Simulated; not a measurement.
A set of 12 reactions (substitution), with CCSD(T)/CBS values in kJ/mol:

| reaction | ΔE |
| --- | --- |
| `CC(C)CCl` + `[OH][GeH2][F]` → `CC(C)[O][GeH2][F]` + `CCl` | 41.4 |
| `CC(C)[O][In]([Cl])[Cl]` + `C[O][Zr]([NH2])([Cl])[O]C` → `C[O][Zr]([Cl])([NH]C(C)C)[O]C` + `[OH][In]([Cl])[Cl]` | -12.1 |
| `CCCC(C)=O` + `COC(=O)O` → `CCCOC(=O)OC` + `CC=O` | 58.9 |
| `OCC(F)(F)F` + `[OH][Hf]([F])([F])[F]` → `FC(F)(F)C[O][Hf]([F])([F])[F]` + H₂O | -5.4 |
| `B/C=C/C` + `[OH][Ti]([OH])([F])[F]` → `C[O][Ti]([OH])([F])[F]` + `BC=C` | 56.4 |
| `CC(C)CCl` + HCl → `CC(Cl)CCl` + CH₄ | 8.0 |
| `CC(C)(C)O[Si]O` + `[NH2][Zr]([F])([F])[F]` → `CC(C)(C)[NH][Zr]([F])([F])[F]` + `O[Si]O` | -23.7 |
| `O/C([SiH3])=C\Cl` + `C=N` → `C=N/C([SiH3])=C\Cl` + H₂O | -23.8 |
| `C[NH][GaH2]` + `CO[SiH](F)S` → `CO[SiH](F)SC` + `[NH2][GaH2]` | -31.9 |
| `C[O][Y]([CH3])[F]` + `O[SiH2]CS` → `CO[SiH2]CS` + `[CH3][Y]([OH])[F]` | 3.4 |
| `SC[SiH2][SbH2]` + `NBO` → `OBNCS` + `[SiH3][SbH2]` | 72.0 |
| `N=C=CCF` + `NC[SiH3]` → `FCNC[SiH3]` + `C=C=N` | -19.1 |

Gas-phase electronic energies from the program, PBE0-D4/def2-TZVP geometries. CCSD(T)/CBS is the MP2 limit (def2-TZVPP, def2-QZVPP) plus CCSD(T) − MP2 in def2-TZVPP, frozen cores. This one scheme is used for every species. Double bonds are as drawn, so ΔE can hold a change between cis and trans. Functionals use def2-TZVPP. B3LYP here is the variant with VWN-RPA as its local correlation; programs differ in this. Elements past krypton have def2 core potentials. For Ga, Ge, Hf, In, Sb, Ti, Y, Zr outer-core shells are correlated without core-valence functions, which leaves a few kJ/mol of doubt a bond. Scalar relativity is left out up to krypton. Each species was taken in one conformer, which may not be the lowest.

(1) Give the mean, mean absolute and largest difference (level minus CCSD(T)/CBS, kJ/mol) for: PBE-D4, r2SCAN-D4, B3LYP-D4, B2PLYP, PBE, r2SCAN, PBE0, MP2/def2-TZVPP, CCSD/def2-TZVPP, CCSD(T)/def2-TZVPP, HF/def2-QZVPP, MP2/def2-QZVPP, SCS-MP2/def2-QZVPP, HF/CBS(def2). (An estimate is asked.)

The largest T1 diagnostic in the set is 0.023, for `[OH][Ti]([OH])([F])[F]` (customary mark 0.02).

CCSD(T)/CBS is a level of theory with its own doubt, and the functionals carry their triple-zeta basis error, so these figures describe this set and don't rank the functionals.

## Answers

(1) The calculation gave: 
```json
{"level": "PBE-D4", "mean": "0.3", "mean absolute": "4.1", "largest": "-8.2"}
{"level": "r2SCAN-D4", "mean": "1.0", "mean absolute": "4.2", "largest": "8.4"}
{"level": "B3LYP-D4", "mean": "-1.0", "mean absolute": "4.6", "largest": "10.8"}
{"level": "B2PLYP", "mean": "0.1", "mean absolute": "4.4", "largest": "7.7"}
{"level": "PBE", "mean": "1.5", "mean absolute": "6.0", "largest": "10.5"}
{"level": "r2SCAN", "mean": "1.5", "mean absolute": "4.9", "largest": "9.3"}
{"level": "PBE0", "mean": "2.2", "mean absolute": "4.3", "largest": "9.4"}
{"level": "MP2/def2-TZVPP", "mean": "-0.4", "mean absolute": "3.5", "largest": "-7.4"}
{"level": "CCSD/def2-TZVPP", "mean": "0.5", "mean absolute": "2.4", "largest": "5.8"}
{"level": "CCSD(T)/def2-TZVPP", "mean": "-0.4", "mean absolute": "2.5", "largest": "4.9"}
{"level": "HF/def2-QZVPP", "mean": "1.1", "mean absolute": "8.3", "largest": "19.9"}
{"level": "MP2/def2-QZVPP", "mean": "-0.2", "mean absolute": "3.9", "largest": "-8.7"}
{"level": "SCS-MP2/def2-QZVPP", "mean": "-0.4", "mean absolute": "1.1", "largest": "-2.6"}
{"level": "HF/CBS(def2)", "mean": "1.2", "mean absolute": "8.3", "largest": "19.9"}
```

Wall-clock times of runs on species here (2 to 24 atoms): PBE0-D4/def2-TZVPP single point (46 runs), 0.2 to 19 s each on 2 to 5 threads, plus one NVIDIA H100 GPU for 10 of the runs; B3LYP-D4/def2-TZVPP single point (46 runs), 0.25 to 25 s each on 2 to 5 threads, plus one NVIDIA H100 GPU for 10 of the runs; r2SCAN-D4/def2-TZVPP single point (46 runs), 0.45 to 29 s each on 2 to 5 threads, plus one NVIDIA H100 GPU for 10 of the runs; MP2/def2-QZVPP single point (33 runs), 3.9 to 47 s each on 2 to 5 threads, plus one NVIDIA H100 GPU for 11 of the runs; PBE0-D4/def2-TZVP relaxation (46 runs), 0.65 s to 3.8 min each on 2 to 5 threads, plus one NVIDIA H100 GPU for 12 of the runs; PBE0-D4/def2-TZVP vibrational analysis (34 runs), 0.8 s to 6.8 min each on 2 to 4 threads, plus one NVIDIA H100 GPU for 4 of the runs. They ran on various AMD EPYC, Arm Neoverse and Intel Xeon processors (where recorded). Some hosts and some GPUs were shared, so the times are rough. The program was a development build.
